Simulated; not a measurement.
Consider the formal exchange of groups at the Se–C bond: `O=C[SeH]` + `CO[SiH2]F` → `F[SiH2]OC[SeH]` + `C=O`.

Program: an electronic-structure code. Geometries: PBE0-D4/def2-TZVP. ΔE: electronic, gas phase. CCSD(T)/CBS is the MP2 limit (def2-TZVPP, def2-QZVPP) plus CCSD(T) − MP2 in def2-TZVPP, frozen cores. This one scheme is used for every species. DFT in def2-TZVPP. For Se outer-core shells are correlated without core-valence functions, which leaves a few kJ/mol of doubt a bond. Scalar relativity is left out up to krypton. One conformer a species, not always the lowest.

```csv
level,ΔE (kcal/mol)
r2SCANh-D4,12.5
BLYP,14.4
```

Problem. What does CCSD(T)/CBS give? (Best estimate.)

Solution. The calculation gave: +8.9 kcal/mol. The listed levels differ from it by 3.6, 5.5 kcal/mol.

Problem. What do rigid-rotor, harmonic-oscillator terms from PBE0-D4/def2-TZVP frequencies (298.15 K, 1 bar) make of the CCSD(T)/CBS value? (An estimate is asked.)

Solution. The calculation gave: ΔZPE = -0.7 kcal/mol, ΔH = +8.4 kcal/mol, ΔS = -12 J/(mol·K), ΔG = +9.2 kcal/mol. Modes under 50 cm⁻¹ make the entropy rough.

Largest T1 diagnostic among the species: 0.015.

The D4 term adds −1.7 kcal/mol with B3LYP and −0.9 kcal/mol with PBE0; it sums over pairs of atoms, weighted by their polarisabilities, and B3LYP, whose exchange is more repulsive, gets the larger term. From PBE to PBE0 (25 % exact exchange), in def2-TZVPP and without D4, ΔE moves by −1.9 kcal/mol.

B3LYP here is the variant with VWN-RPA as its local correlation; programs differ in this.

CCSD(T)/CBS has its own doubt, a few kJ/mol and more with outer-core shells, so smaller differences from it don't rank the levels.

Wall-clock times of runs on species here (4 to 10 atoms): PBE0-D4/def2-TZVPP single point (4 runs), 0.35 to 3.4 s each on 2 to 4 threads; CCSD(T)/def2-QZVPP single point, 7 s on 2 threads; PBE0-D4/def2-TZVP relaxation (4 runs), 4.1 to 52 s each on 2 to 4 threads; PBE0-D4/def2-TZVP vibrational analysis (4 runs), 4 s to 2.2 min each on 2 to 4 threads. They ran on Arm Neoverse N1 or Intel Xeon Platinum 8488C (where recorded). Some hosts were shared, so the times are rough. The program was a development build.
